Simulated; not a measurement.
Reactions of `[SiH3][S][GeH3]`.

Program: an electronic-structure code. Geometries: PBE0-D4/def2-TZVP. ΔE: electronic, gas phase. CCSD(T)/CBS adds triple-zeta CCSD(T) − MP2 to the extrapolated MP2 energy (def2 sets, frozen cores). This one scheme is used for every species. Double bonds are as drawn, so ΔE can hold a change between cis and trans. DFT in def2-TZVPP. B3LYP here is the variant with VWN-RPA as its local correlation; programs differ in this. For Ge outer-core shells are correlated without core-valence functions, which leaves a few kJ/mol of doubt a bond. Scalar relativity is left out up to krypton. One conformer a species, not always the lowest.

```json
{"reaction": "`[SiH3][S][GeH3]` + `OBNCO` → `OC[NH][GeH3]` + `OBS[SiH3]`", "CCSD(T)/CBS(def2) (kcal/mol)": "23.4"}
{"reaction": "`[SiH3][S][GeH3]` + `CS[SiH3]` → `CS[SiH2][GeH3]` + `[SiH3]S`", "CCSD(T)/CBS(def2) (kcal/mol)": "?"}
{"reaction": "`[SiH3][S][GeH3]` + `C[C](=S)[GeH3]` → `[SiH3][C](=S)[GeH3]` + `C[S][GeH3]`", "CCSD(T)/CBS(def2) (kcal/mol)": "?"}
{"reaction": "`[SiH3][S][GeH3]` + `N[SiH](Cl)[GeH2][F]` → `N[SiH2][S][GeH3]` + `[F][GeH2][SiH2]Cl`", "CCSD(T)/CBS(def2) (kcal/mol)": "2.2"}
{"reaction": "`[SiH3][S][GeH3]` + `[SH][GeH3]` → `[GeH3][S][GeH3]` + `[SiH3]S`", "CCSD(T)/CBS(def2) (kcal/mol)": "0.0"}
{"reaction": "`[SiH3][S][GeH3]` + `C=C(O)F` → `C=C(F)O[SiH3]` + `[SH][GeH3]`", "CCSD(T)/CBS(def2) (kcal/mol)": "-5.0"}
{"reaction": "`[SiH3][S][GeH3]` + `F[SiH](F)S[SiH2]Cl` → `Cl[SiH2][S][GeH3]` + `F[SiH](F)S[SiH3]`", "CCSD(T)/CBS(def2) (kcal/mol)": "-0.1"}
{"reaction": "`[SiH3][S][GeH3]` + `C/C=N\\[SiH3]` → `C/C([SiH3])=N\\[SiH3]` + `[SH][GeH3]`", "CCSD(T)/CBS(def2) (kcal/mol)": "19.3"}
{"reaction": "`[SiH3][S][GeH3]` + `CS[SiH](F)Cl` → `F[SiH](Cl)[S][GeH3]` + `CS[SiH3]`", "CCSD(T)/CBS(def2) (kcal/mol)": "?"}
{"reaction": "`[SiH3][S][GeH3]` + `NN` → `NN[SiH3]` + `[SH][GeH3]`", "CCSD(T)/CBS(def2) (kcal/mol)": "6.0"}
```

**Question.** Fill in the missing values. (An estimate is asked.)

**Answer.** The calculation gave: `[SiH3][S][GeH3]` + `CS[SiH3]` → `CS[SiH2][GeH3]` + `[SiH3]S`: +7.6 kcal/mol; `[SiH3][S][GeH3]` + `C[C](=S)[GeH3]` → `[SiH3][C](=S)[GeH3]` + `C[S][GeH3]`: +23.9 kcal/mol; `[SiH3][S][GeH3]` + `CS[SiH](F)Cl` → `F[SiH](Cl)[S][GeH3]` + `CS[SiH3]`: +0.3 kcal/mol.

Largest T1 diagnostic: 0.014, for `[SiH3][C](=S)[GeH3]`.

Wall times of runs on species here (6 to 14 atoms): PBE0-D4/def2-TZVPP single point (26 runs), 0.75 to 11 s each on 2 to 4 threads; PBE0-D4/def2-TZVP relaxation (26 runs), 4.5 s to 3.9 min each on 2 to 4 threads, plus one NVIDIA H100 GPU for one of the runs; CCSD(T)/def2-TZVPP single point (26 runs), 2.1 s to 4.8 min each on 2 to 4 threads, plus one NVIDIA H100 GPU for one of the runs; PBE0-D4/def2-TZVP vibrational analysis (18 runs), 9 s to 6.4 min each on 2 to 4 threads. They ran on various AMD EPYC, Arm Neoverse and Intel Xeon processors (where recorded). Some hosts and some GPUs were shared, so the times are rough. The program was a development build.
